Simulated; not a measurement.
Reactions of CH₇FO₃Si₂ (`CO[SiH2]O[SiH](O)F`).

Gas-phase electronic energies from the program, PBE0-D4/def2-TZVP geometries. CCSD(T)/CBS adds triple-zeta CCSD(T) − MP2 to the extrapolated MP2 energy (def2 sets, frozen cores). This one scheme is used for every species. DFT in def2-TZVPP. For Ge, Se outer-core shells are correlated without core-valence functions, which leaves a few kJ/mol of doubt a bond. Scalar relativity is left out up to krypton. Each species was taken in one conformer, which may not be the lowest.

```
                                                                  reaction  PBE0-D4 (kJ/mol)  HF/CBS(def2) (kJ/mol)  MP2/CBS(def2) (kJ/mol)  B2PLYP (kJ/mol)  CCSD(T)/CBS(def2) (kJ/mol)
                `CO[SiH2]O[SiH](O)F` + CH₃SH → `CO[SiH2]SC` + `O[SiH](O)F`                51                     84                      57               64                          62
                   `CO[SiH2]O[SiH](O)F` + NH₃ → `CO[SiH2]N` + `O[SiH](O)F`                62                     72                      67               65                          68
`CO[SiH2]O[SiH](O)F` + `[NH2][GeH3]` → `CO[SiH2][NH][GeH3]` + `O[SiH](O)F`                52                     64                      54               57                          56
         `CO[SiH2]O[SiH](O)F` + `B[Se]C` → `CO[SiH2][Se]C` + `BO[SiH](O)F`                27                     29                      32               33                          34
               `CO[SiH2]O[SiH](O)F` + `CCO` → `CCO[SiH2]OC` + `O[SiH](O)F`                18                     20                      17               16                          19
```

Largest T1 diagnostic: 0.013, for `B[Se]C`.

Wall times of runs on species here (4 to 16 atoms): PBE0-D4/def2-TZVPP single point (13 runs), 0.35 to 15 s each on 2 to 4 threads, plus one NVIDIA H100 GPU for 5 of the runs; PBE0-D4/def2-TZVP vibrational analysis (9 runs), 7.5 s to 3.3 min each on 2 to 4 threads, plus one NVIDIA H100 GPU for 2 of the runs. They ran on various AMD EPYC, Arm Neoverse and Intel Xeon processors (where recorded). Some hosts and some GPUs were shared, so the times are rough. The program was a development build.
